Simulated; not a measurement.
The same ligand exchange along the group B, Al, In.

Gas-phase electronic energies from the program, PBE0-D4/def2-TZVP geometries. CCSD(T)/CBS is the MP2 limit (def2-TZVPP, def2-QZVPP) plus CCSD(T) − MP2 in def2-TZVPP, frozen cores. This one scheme is used for every species. DFT in def2-TZVPP. Elements past krypton have def2 core potentials. For In outer-core shells are correlated without core-valence functions, which leaves a few kJ/mol of doubt a bond. Each species was taken in one conformer, which may not be the lowest.

```csv
reaction,MP2/CBS(def2) (kcal/mol),LDA (SPW92) (kcal/mol),B2PLYP (kcal/mol)
`BN=C=O` + H–F → `BF` + `N=C=O`,-6.0,-6.0,-8.1
`O=C=[N][AlH2]` + H–F → `[F][AlH2]` + `N=C=O`,-8.7,-10.1,-10.3
`O=C=[N][InH2]` + H–F → `[F][InH2]` + `N=C=O`,3.3,-1.5,-0.4
```

Q: Give the CCSD(T)/CBS values in the same order. (Best estimate.)

A: the program gave: -7.0, -9.1, 2.0 kcal/mol.

Largest T1 diagnostic: 0.018, for `N=C=O`.

Wall times of runs on species here: PBE0-D4/def2-TZVP vibrational analysis (8 runs), 1.2 to 50 s each. They ran on 2 to 4 threads of various AMD EPYC, Arm Neoverse and Intel Xeon processors (where recorded). Some shared hosts; development build.
